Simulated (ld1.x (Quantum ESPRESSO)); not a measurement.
# Pseudopotential generation for barium: RRKJ, PBE, scalar-relativistic.

ld1.x (Quantum ESPRESSO) 7.5 was run on this input:

```
&input
   title='Ba', zed=56., rel=1, dft='PBE', iswitch=3,
   config='[Xe] 5d0 6s2 6p0',
   nld=3, rlderiv=4.55, eminld=-2.0, emaxld=5.0, deld=0.02
 /
 &inputp
   pseudotype=2, tm=.false., lloc=-1, rcloc=2.45,
   nlcc=.false.,
   file_pseudopw='Ba.UPF', file_wfcaegen='ae.wfc', file_wfcncgen='nc.wfc', file_beta='beta', file_chi='chi'
 /
3
6S  1  0   2.00   0.00  3.05  3.05  0.0
6P  2  1   0.00   0.00  4.20  4.20  0.0
5D  3  2   0.00   0.00  4.20  4.20  0.0
 &test
   configts(1)='5d0 6s2 6p0'
 /
```

Command:

```bash
ld1.x < Ba.in > Ba.out
```

The program printed (shortened: banner, matrices, multipoles, cross overlaps and the repeated all-electron block are left out):

```
[... start of the log left out ...]

     s(1S/1S) =  1.000000  <r> =   0.0256  <r2> =    0.0009  r(max) =   0.0164
     s(2S/2S) =  1.000000  <r> =   0.1097  <r2> =    0.0142  r(max) =   0.0930
     s(2P/2P) =  1.000000  <r> =   0.0962  <r2> =    0.0113  r(max) =   0.0742
     s(3S/3S) =  1.000000  <r> =   0.2919  <r2> =    0.0974  r(max) =   0.2657
     s(3P/3P) =  1.000000  <r> =   0.2899  <r2> =    0.0975  r(max) =   0.2591
     s(4S/4S) =  1.000000  <r> =   0.6739  <r2> =    0.5124  r(max) =   0.6217
     s(4P/4P) =  1.000000  <r> =   0.7155  <r2> =    0.5822  r(max) =   0.6535
     s(3D/3D) =  1.000000  <r> =   0.2666  <r2> =    0.0839  r(max) =   0.2148
     s(5S/5S) =  1.000000  <r> =   1.6386  <r2> =    3.0189  r(max) =   1.4728
     s(5P/5P) =  1.000000  <r> =   1.9202  <r2> =    4.1873  r(max) =   1.6689
     s(4D/4D) =  1.000000  <r> =   0.8004  <r2> =    0.7442  r(max) =   0.6957
     s(5D/5D) =  1.000000  <r> =   3.5600  <r2> =   15.5520  r(max) =   2.4897
     s(6S/6S) =  1.000000  <r> =   4.7902  <r2> =   25.9466  r(max) =   4.1564
     s(6P/6P) =  1.000000  <r> =   6.4470  <r2> =   47.4223  r(max) =   5.4040

     ------------------------ End of All-electron run ------------------------

     --------------------- Generating NC pseudopotential ---------------------

      Generating local potential from pseudized AE potential:
      Matching radius rcloc =   2.4500

      Local pseudo, rcloc= 2.459 Estimated cut-off energy=     4.15 Ry
     Message from routine compute phi:
     negative determinant

      ld=   0.506954 f2ae  0.280148 faenor  0.122217
           0        1252        1251   99.449334081535781

 %%%%%%%%%%%%%%%%%%%%%%%%%%%%%%%%%%%%%%%%%%%%%%%%%%%%%%%%%%%%%%%%%%%%%%%%%%%%%%
     Error in routine compute_chi (1):
     n is too large
 %%%%%%%%%%%%%%%%%%%%%%%%%%%%%%%%%%%%%%%%%%%%%%%%%%%%%%%%%%%%%%%%%%%%%%%%%%%%%%

     stopping ...
```

The run stopped because the Bessel-function wave could not be built (negative determinant in compute_phi), and the routine for χ then failed on it.

The run took about 0.1 s on one core of a shared server CPU.
